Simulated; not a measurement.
The numbers below are computed, except where a source is named.
All-electron atom: a nucleus of charge 85.75 with 83 electrons in [Hg] 6p3. Code: a radial shooting solver on a logarithmic mesh with Libxc functionals. Model: scalar-relativistic Kohn-Sham, PBE, spin-polarised, spherical densities, finite nucleus; open shells are filled with parallel spins first (spin-orbit coupling, left out, can overturn this in heavy ions); Fermi nuclear charge, rms radius 5.5391 fm.

Normalised radial functions P(r) = r R(r), r in bohr:

r,5p down,6s up,6s down
0.001236,0.0052,0.0536,0.0548
0.001935,0.0108,0.0706,0.0722
0.003029,0.0222,0.0887,0.0906
0.004741,0.0447,0.1026,0.1048
0.00742,0.0873,0.1016,0.1038
0.01161,0.1602,0.0688,0.0703
0.01818,0.2629,-0.0099,-0.0101
0.02845,0.3493,-0.1157,-0.1182
0.04418,0.2901,-0.1561,-0.1595
0.06915,-0.0570,-0.0106,-0.0108
0.1082,-0.4703,0.2124,0.2170
0.1694,-0.1962,0.0644,0.0657
0.2651,0.6373,-0.3104,-0.3172
0.415,0.2570,0.0403,0.0418
0.6495,-1.0640,0.4708,0.4800
1.017,-1.0727,-0.2499,-0.2599
1.591,-0.3078,-0.8898,-0.8956
2.49,-0.0241,-0.5295,-0.5190
3.867,-0.0004,-0.0941,-0.0943
6.052,0.0000,-0.0033,-0.0035

5p down: eigenvalue -152.92 eV, 3 radial nodes at r = 0.0654, 0.188, 0.452 bohr, <r> = 0.875 bohr, 90 % of the charge inside 1.25 bohr. 6s up: eigenvalue -48.272 eV, 5 radial nodes at r = 0.0174, 0.0705, 0.181, 0.404, 0.910 bohr, <r> = 1.81 bohr, 90 % of the charge inside 2.57 bohr. 6s down: eigenvalue -46.036 eV, 5 radial nodes at r = 0.0174, 0.0705, 0.181, 0.404, 0.908 bohr, <r> = 1.79 bohr, 90 % of the charge inside 2.56 bohr.

Run time: the calculation behind this took 0.38 s of wall time on one thread (processor not recorded).
